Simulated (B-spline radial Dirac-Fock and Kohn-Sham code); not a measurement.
Binding energies of Bk⁴⁵⁺

System: Bk⁴⁵⁺, configuration [Kr] 4d10 4f6; nuclear rms radius 5.8153 fm (A = 247).

Level of theory: multi-electron Dirac-Fock with separately optimised hole states, Breit and Lamb-shift corrections added in first order; a radial B-spline solver. No correlation. Energies are counted from the vacuum level.

All terms are in eV, carry their sign (relaxation lowers the binding energy) and add up to the binding energy; ⟨r⟩ is the mean radius of the orbital in the initial state.

```csv
subshell,−ε (Koopmans),relaxation,Gaunt,retardation,self-energy,vacuum polarisation,binding energy,⟨r⟩ (bohr)
1s,134497.5,-82.66,-640.89,62.32,-425.04,115.05,133526.3,0.013
2s,27397.3,-39.46,-81.52,6.57,-72.23,19.03,27229.7,0.052
2p1/2,26510.9,-45.53,-136.06,12.50,-8.40,2.74,26336.1,0.042
2p3/2,21507.2,-38.54,-84.26,20.60,-6.81,-0.53,21397.7,0.053
3s,8521.2,-14.62,-17.56,1.50,-17.20,4.55,8477.9,0.135
3p1/2,8119.9,-16.06,-28.49,2.16,-2.51,0.74,8075.7,0.127
3p3/2,6927.4,-13.14,-17.47,4.41,-1.93,-0.16,6899.2,0.146
3d3/2,6309.0,-16.18,-13.05,1.30,0.95,-0.18,6281.9,0.125
3d5/2,6076.1,-15.19,-9.47,1.42,0.37,-0.16,6053.0,0.131
4s,3529.4,-2.86,-5.27,0.52,-5.14,1.36,3518.0,0.283
4p1/2,3343.9,-3.06,-8.23,0.67,-0.73,0.23,3332.8,0.280
4p3/2,2987.8,-2.31,-4.94,1.35,-0.58,-0.05,2981.3,0.310
4d3/2,2696.3,-2.63,-3.43,0.39,0.25,-0.05,2690.8,0.300
4d5/2,2628.6,-2.38,-2.43,0.44,0.09,-0.05,2624.3,0.309
4f,2270.5,-2.98,-0.74,0.12,0.20,-0.04,2267.0,0.287
```

For the deepest level, K (1s), the Breit terms make up -0.433 % of the binding energy, QED -0.232 % and orbital relaxation -0.062 %.

Going to the tabulated ground configuration of the next ion removes an electron from N6,7 (4f), computed at 2267.0 eV. NIST lists 2240 ± 110 eV as the ionisation energy of this species (theoretical), -27.03 eV from the computed value, within the stated uncertainty.
